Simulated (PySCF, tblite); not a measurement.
## Complex of K+ and cyanate

A gas-phase complex of K+ and cyanate; neutral, singlet. The structure comes from a short search (6 tight-binding starts) and was relaxed by PBE0-D3(BJ)/def2-SVPD; another way of binding may lie lower. Frequencies by PBE0-D3(BJ)/def2-SVPD show no clear imaginary mode.

Parts: 1 = K+ ([K+]), atoms 1, charge +1; 2 = cyanate ([N-]=C=O), atoms 2–4, charge -1.

```xyz
4

K     0.071    0.557   -1.120
N    -1.680    0.575    0.540
C    -2.542    0.579    1.372
O    -3.403    0.583    2.202
```
Atom numbers follow the order of the file, from 1.

```tsv
contact	kind (by geometry)	distance (Å)	angle (°)
K1···N2	ion contact	2.413	-
```

Interaction energies are complex less parts, with the parts frozen as they stand in it; counterpoise-corrected, in kcal/mol (PySCF).

(1) Give the interaction energy at each level run.

(2) What holds them together? Decompose the wB97M-D3(BJ)/def2-TZVPD energy: frozen parts, their antisymmetrised product, then relaxation.

The parts were also relaxed and run alone, at the levels used for the complex: shieldings by PBE0/aug-pcSseg-2.

(3) What does binding change?

(4) What are the binding energy from relaxed parts (wB97M-D3(BJ)/def2-TZVPD), and ΔH and ΔG of association at 298.15 K and 1 atm?

Answers

(1) 
| level | interaction | superposition error removed |
| --- | --- | --- |
| wB97M-D3(BJ)/def2-TZVPD | -113.96 | -0.70 |
| PBE0-D3(BJ)/def2-TZVPD | -115.55 | -0.67 |

(2) electrostatic -129.8, Pauli repulsion +30.8, orbital relaxation -15.0, dispersion correction -0.6 kcal/mol, which sum to the value before the counterpoise correction; the Pauli term holds the exchange-correlation of the frozen density too. Of the attraction, 89 % is electrostatic, 10 % is orbital relaxation, 0 % is dispersion correction.

(3) 
```csv
property,alone,in the complex,change
shielding of K1 (ppm),1325.5,1255.3,-70.2
shielding of N2 (ppm),171.5,182.0,+10.5
```

(4) -113.03 kcal/mol, -112.22 with zero-point energy; ΔH -112.4 and ΔG -105.7 kcal/mol, from harmonic vibrations by PBE0-D3(BJ)/def2-SVPD with low modes damped.

Time and hardware: on one thread of Intel Xeon Platinum 8175M, PBE0/aug-pcSseg-2 NMR shielding in PySCF, 36 s. The hosts were shared, so the times are rough.
